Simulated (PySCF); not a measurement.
Members of one family of related compounds. Method: TDDFT PBE0/def2-SVPD, vertical, gas phase, core orbitals frozen in the response, def2 core potentials past Kr in PySCF 2.14.0, density-fitted response routines. Geometries: PBE0-D3(BJ)/def2-SVP; one conformer of each isolated species. Triplets are in the Tamm–Dancoff approximation. 'Strongest' means the level of largest summed f among the lowest 10 singlets; it needn't be the same kind of state in each. Atoms past krypton carry core potentials; spin–orbit coupling is left out.

Problem. Rank by computed lowest singlet excitation energy, lowest first.
A. In(SMe2)Me3, `C[S](C)->[In]([CH3])([CH3])[CH3]`
B. In(OCMe2)Me3, `CC(C)=[O]->[In]([CH3])([CH3])[CH3]`
C. In(AsH3)Me3, `[CH3][In]([CH3])([CH3])<-[AsH3]`
D. In(SeMe2)Me3, `C[Se](C)->[In]([CH3])([CH3])[CH3]`

Solution. B (4.03 eV), D (5.24 eV), C (5.46 eV), A (5.64 eV).

```
                            SMILES  S1 (eV)  f (strongest)  strongest (eV)  T1 (eV)  first f ≥ 0.01 (nm)                             S1 mainly
CC(C)=[O]->[In]([CH3])([CH3])[CH3]     4.03           0.14            5.57     3.93                  305                             H→L (98%)
 C[Se](C)->[In]([CH3])([CH3])[CH3]     5.24           0.07            5.67     4.80                  231                           H-2→L (84%)
   [CH3][In]([CH3])([CH3])<-[AsH3]     5.46           0.28            6.79     5.26                  220  H→L (55%) in one of a degenerate set
  C[S](C)->[In]([CH3])([CH3])[CH3]     5.64           0.07            5.69     5.31                  220                             H→L (81%)
```

H and L stand for HOMO and LUMO.

- `CC(C)=[O]->[In]([CH3])([CH3])[CH3]`: Löwdin shares by element: HOMO carbon 57% or more, indium 19% (atoms not listed hold the other 24%); LUMO carbon 56% or more, oxygen 30%.
- `C[Se](C)->[In]([CH3])([CH3])[CH3]`: Löwdin shares by element: HOMO (one of a set within 0.03 eV) carbon 54% or more, indium 19%, hydrogen 5% or more (atoms not listed hold the other 23%); LUMO selenium 55%, carbon 22% or more (atoms not listed hold the other 23%).
- `[CH3][In]([CH3])([CH3])<-[AsH3]`: Löwdin shares by element: HOMO (one of a set within 0.03 eV) carbon 55% or more, indium 19%, hydrogen 5% or more (atoms not listed hold the other 21%); LUMO indium 26%, arsenic 24%, hydrogen 22% or more (atoms not listed hold the other 28%).
- `C[S](C)->[In]([CH3])([CH3])[CH3]`: Löwdin shares by element: HOMO carbon 57% or more, indium 19% (atoms not listed hold the other 24%); LUMO indium 46%, sulfur 6%, carbon 4% or more (atoms not listed hold the other 44%).

Run times: 4 timed runs behind this (TDDFT PBE0/def2-SVPD; inputs of 17 to 23 atoms) took 42 s to 2 min of wall time each, on one thread of Intel Xeon 6975P-C or Intel Xeon Platinum 8259CL. The hosts were shared with other jobs, which can slow a run.
